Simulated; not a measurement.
**Nudged elastic band run: F4HSi**

The input (input.yaml):

```yaml
crystal:
  periodic: [false, false, false]
  atoms:
    - { symbol: Si, position_ang: [0.01071, 0.0, -0.179365] }
    - { symbol: F, position_ang: [0.063798, 0.0, 1.432765] }
    - { symbol: F, position_ang: [1.512597, 0.0, -0.765619] }
    - { symbol: F, position_ang: [-0.766692, 1.3163, -0.691028] }
    - { symbol: F, position_ang: [-0.766692, -1.3163, -0.691028] }
    - { symbol: H, position_ang: [-0.052121, 0.0, 4.205774] }
magnetization:
  spin_polarized: true
  initial_magnetization: 1
basis:
  gaussian: { orbitals: cc-pVDZ }
hamiltonian:
  xc: b3lyp
  dispersion: d4
neb:
  order_check: false
  images: 9
  f_tol: 0.2
  max_iterations: 60
  final_atoms:
    - { symbol: Si, position_ang: [-0.00293462, 0.0, -0.28574071] }
    - { symbol: F, position_ang: [0.00842641, 0.0, 2.68042426] }
    - { symbol: F, position_ang: [1.51662985, 0.0, -0.90635581] }
    - { symbol: F, position_ang: [-0.76806447, 1.319039, -0.89327647] }
    - { symbol: F, position_ang: [-0.76806447, -1.319039, -0.89327647] }
    - { symbol: H, position_ang: [0.01560731, 0.0, 3.6097242] }
  initial_path:
    images:
      - { positions_ang: [[0.01071, 0.0, -0.179365], [0.063798, 0.0, 1.432765], [1.512597, 0.0, -0.765619], [-0.766692, 1.3163, -0.691028], [-0.766692, -1.3163, -0.691028], [-0.052121, 0.0, 4.205774]] }
      - { positions_ang: [[0.00807244, 0.0, -0.14349068], [0.05219496, 0.0, 1.51420961], [1.50898358, 0.0, -0.71973912], [-0.76410309, 1.31252, -0.65804758], [-0.76410309, -1.31252, -0.65804758], [-0.0394448, 0.0, 3.97661435]] }
      - { positions_ang: [[0.00543487, 0.0, -0.10761636], [0.04059193, 0.0, 1.59565422], [1.50537016, 0.0, -0.67385924], [-0.76151418, 1.30874, -0.62506716], [-0.76151418, -1.30874, -0.62506716], [-0.0267686, 0.0, 3.7474547]] }
      - { positions_ang: [[0.00279731, 0.0, -0.07174204], [0.02898889, 0.0, 1.67709883], [1.50175674, 0.0, -0.62797936], [-0.75892527, 1.30496, -0.59208674], [-0.75892527, -1.30496, -0.59208674], [-0.01409241, 0.0, 3.51829505]] }
      - { positions_ang: [[0.00015975, 0.0, -0.03586773], [0.01738586, 0.0, 1.75854344], [1.49814332, 0.0, -0.58209948], [-0.75633636, 1.30118, -0.55910632], [-0.75633636, -1.30118, -0.55910632], [-0.00141621, 0.0, 3.2891354]] }
      - { positions_ang: [[-0.00247782, 0.0, 6.59e-06], [0.00578282, 0.0, 1.83998805], [1.4945299, 0.0, -0.53621959], [-0.75374745, 1.2974, -0.5261259], [-0.75374745, -1.2974, -0.5261259], [0.01125999, 0.0, 3.05997575]] }
      - { positions_ang: [[-0.00256918, 0.0, -0.05714287], [0.00631154, 0.0, 2.00807529], [1.49894989, 0.0, -0.61024684], [-0.75661085, 1.3017278, -0.59955601], [-0.75661085, -1.3017278, -0.59955601], [0.01212945, 0.0, 3.16992544]] }
      - { positions_ang: [[-0.00266054, 0.0, -0.11429233], [0.00684026, 0.0, 2.17616253], [1.50336988, 0.0, -0.68427408], [-0.75947426, 1.3060556, -0.67298613], [-0.75947426, -1.3060556, -0.67298613], [0.01299892, 0.0, 3.27987513]] }
      - { positions_ang: [[-0.0027519, 0.0, -0.17144179], [0.00736898, 0.0, 2.34424978], [1.50778987, 0.0, -0.75830132], [-0.76233766, 1.3103834, -0.74641624], [-0.76233766, -1.3103834, -0.74641624], [0.01386838, 0.0, 3.38982482]] }
      - { positions_ang: [[-0.00284326, 0.0, -0.22859125], [0.0078977, 0.0, 2.51233702], [1.51220986, 0.0, -0.83232857], [-0.76520107, 1.3147112, -0.81984636], [-0.76520107, -1.3147112, -0.81984636], [0.01473785, 0.0, 3.49977451]] }
      - { positions_ang: [[-0.00293462, 0.0, -0.28574071], [0.00842641, 0.0, 2.68042426], [1.51662985, 0.0, -0.90635581], [-0.76806447, 1.319039, -0.89327647], [-0.76806447, -1.319039, -0.89327647], [0.01560731, 0.0, 3.6097242]] }
```

Command:

```bash
$ dft run input.yaml --threads 2 --pin off --max-ram 3072MiB --backend cpu --events-out ev --progress --plain --runs-dir out
```

Output, in part (warnings, iteration lines, the closing report on the highest movable image, with atoms numbered from 0):

```
NEB end point (image 0): max|allowed force component| = 1.799e-2 eV/Å (the criterion of neb.relax_end_points is 4.000e-2)
NEB end point (image 10): max|allowed force component| = 2.212e-2 eV/Å (the criterion of neb.relax_end_points is 4.000e-2)
NEB iter   1: max|band force component| = 4.448e0 eV/Å  barrier→ = 1.6428 eV  barrier← = 1.0109 eV  Δτ_max = 0.0709 Å  (312 SCF iters)
NEB iter   2: max|band force component| = 3.259e0 eV/Å  barrier→ = 1.5112 eV  barrier← = 0.8793 eV  Δτ_max = 0.1332 Å  (278 SCF iters)
NEB iter   3: max|band force component| = 1.207e1 eV/Å  barrier→ = 1.4579 eV  barrier← = 0.8260 eV  Δτ_max = 0.0625 Å  (280 SCF iters)
NEB iter   4: max|band force component| = 1.916e0 eV/Å  barrier→ = 1.3145 eV  barrier← = 0.6826 eV  Δτ_max = 0.0202 Å  (257 SCF iters)
NEB iter   5: max|band force component| = 6.465e-1 eV/Å  barrier→ = 1.2840 eV  barrier← = 0.6520 eV  Δτ_max = 0.0103 Å  (238 SCF iters)
NEB iter   6: max|band force component| = 3.431e0 eV/Å  barrier→ = 1.3040 eV  barrier← = 0.6721 eV  CI = image 5  Δτ_max = 0.1335 Å  (227 SCF iters)
NEB iter   7: max|band force component| = 1.490e0 eV/Å  barrier→ = 1.5564 eV  barrier← = 0.9244 eV  CI = image 5  Δτ_max = 0.0516 Å  (248 SCF iters)
NEB iter   8: max|band force component| = 2.935e-1 eV/Å  barrier→ = 1.5428 eV  barrier← = 0.9109 eV  CI = image 5  Δτ_max = 0.0055 Å  (239 SCF iters)
NEB iter   9: max|band force component| = 6.451e-2 eV/Å  barrier→ = 1.5426 eV  barrier← = 0.9107 eV  CI = image 5  Δτ_max = 0.0000 Å  (464 SCF iters)
Total energy: -18764.04257672 eV, -689.5658459696 hartree
Atom 0 at    -0.001216     0.000000     0.015010 Å, force    -0.000537     0.000000    -0.063755 eV/Å
Atom 1 at     0.007288    -0.000000     1.931571 Å, force    -0.000735     0.000000     0.000358 eV/Å
Atom 2 at     1.520884     0.000000    -0.580835 Å, force    -0.023517    -0.000000     0.013942 eV/Å
Atom 3 at    -0.767411     1.320845    -0.568144 Å, force     0.012322    -0.020354     0.014854 eV/Å
Atom 4 at    -0.767411    -1.320844    -0.568143 Å, force     0.012322     0.020354     0.014854 eV/Å
Atom 5 at     0.009465    -0.000000     3.082040 Å, force     0.000144     0.000000     0.019746 eV/Å
Dipole moment:     0.001911    -0.000000     0.427629 e Å
```

It converged. The threshold of 0.2 eV/Å is loose, so the images may lie well off the minimum-energy path. Another band between the same ends (9 images) ends at a top of the same energy, where a vibrational analysis finds 3 clearly imaginary modes.

Final band (atoms are numbered from 1 in the order of the input):

```csv
image,path coordinate (Å),energy (eV),Si1–F2 (Å),F2–H6 (Å)
0,0.00,0.00,1.61,2.78
1,0.28,0.01,1.61,2.48
2,0.55,0.04,1.61,2.19
3,0.83,0.17,1.61,1.88
4,1.11,0.63,1.67,1.52
5,1.38,1.54,1.92,1.15
6,1.61,1.08,2.19,0.95
7,1.84,0.83,2.39,0.93
8,2.07,0.70,2.58,0.93
9,2.31,0.64,2.77,0.93
10,2.54,0.63,2.97,0.93
```

The run took 110 s on 2 threads of Intel(R) Xeon(R) 6975P-C (Granite Rapids), on a shared host, peak memory 0.23 GiB.
